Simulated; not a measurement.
Problem. Species: Rf2+. Configuration: [Rn] 5f14 7s2. All-electron calculation, scalar-relativistic Kohn-Sham, LB94 model potential, spin-unpolarised, spherical densities, finite nucleus; Fermi nuclear charge, rms radius 5.95 fm (estimated from 0.836 A^(1/3) + 0.57 fm). Program: a radial shooting solver on a logarithmic mesh with Libxc functionals. Some entries of the table are withheld. Estimate them.

orbital  occ.  eigenvalue (hartree)  <r^2> (bohr^2)  r(max) (bohr)
1s          2             -5811.555       0.0001806       0.006344
2s          2             -1143.670        0.002651        0.03942
2p          6             -901.4309        0.002568        0.03517
3s          2             -300.6329         0.01708         0.1128
3p          6             -235.2157         0.01942         0.1189
3d         10             -188.9654         0.01639        0.09796
4s          2             -82.68736         0.07714         0.2503
4p          6             -61.50961         0.09373         0.2741
4d         10                   (1)          0.1010         0.2766
4f         14             -26.55323         0.09358         0.2349
5s          2             -20.27680          0.3065         0.5032
5p          6                   (2)          0.4029         0.5686
5d         10              -7.19694          0.5373         0.6317
6s          2              -3.83569           1.430          1.041
6p          6              -2.18290           2.286          1.274
5f         14              -1.61448           1.038         0.7420
7s          2              -0.94574           8.254            (3)
6d          0              -0.90112             (4)          1.764
7p          0                   (5)           14.37          3.275
6f          0              -0.31986           28.32          4.413

Solution. 
(1) 4d eigenvalue (hartree): -43.90362
(2) 5p eigenvalue (hartree): -13.33870
(3) 7s r(max) (bohr): 2.453
(4) 6d <r^2> (bohr^2): 5.153
(5) 7p eigenvalue (hartree): -0.63614

Timing: the run behind this took 4.6 s of wall time on one thread (processor not recorded).
